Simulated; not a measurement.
C6H12Al2N2S2⁺, that is (Me2Al-mu-NCS)2 with one electron fewer. Charge 1, multiplicity 2. Geometry PBE-D4/def2-SVP.

```csv
atom,x (Å),y (Å),z (Å)
Al1,-0.7811,-1.0988,-0.5672
C2,-2.5739,-0.7212,-1.3235
C3,0.0100,-2.9169,-0.5437
N4,0.5432,0.2299,-1.1936
C5,1.0530,0.4419,-2.3054
S6,1.6942,0.7091,-3.7039
Al7,0.7770,1.1024,0.5660
C8,2.5674,0.6954,1.3149
C9,0.0107,2.9304,0.5565
N10,-0.5567,-0.2182,1.1896
C11,-1.0734,-0.4244,2.2993
S12,-1.7238,-0.6835,3.6951
H13,-2.5748,-1.0180,-2.3918
H14,-3.3232,-1.3225,-0.7700
H15,-2.7990,0.3588,-1.2246
H16,-0.6608,-3.5849,0.0335
H17,0.0880,-3.2800,-1.5884
H18,1.0123,-2.8791,-0.0739
H19,2.5753,0.9855,2.3850
H20,2.7765,-0.3870,1.2082
H21,3.3229,1.2898,0.7623
H22,0.6898,3.5938,-0.0164
H23,-0.9926,2.9103,0.0878
H24,-0.0611,3.2873,1.6039
```

Single mean-field runs in def2-TZVP are fitted with def2-universal-jkfit.

Problem. Estimate the α-spin orbital energies around the gap (eV) with PBE-D4/def2-TZVP, PBE0-D4/def2-TZVP.

Solution. 
```tsv
orbital	PBE-D4/def2-TZVP	PBE0-D4/def2-TZVP
HOMO−5	-11.24	-12.52
HOMO−4	-11.14	-12.30
HOMO−3	-10.76	-11.96
HOMO−2	-10.70	-11.94
HOMO−1	-10.57	-11.86
HOMO	-10.20	-11.46
LUMO	-6.40	-5.54
LUMO+1	-6.05	-5.16
LUMO+2	-6.02	-5.12
LUMO+3	-5.40	-4.44
LUMO+4	-4.09	-3.29
LUMO+5	-4.02	-3.26
β HOMO	-10.18	-10.92
β LUMO	-9.86	-9.79
```

Wall times with 24 atoms in the input: PBE0-D4/def2-TZVP single point, 6.5 s; PBE-D4/def2-TZVP single point, 8.5 s. They ran on one NVIDIA H100 GPU, with 2 threads of AMD EPYC 7R13. This isn't a like-for-like benchmark. The hosts and some GPUs were shared with other jobs. The program was a development build.
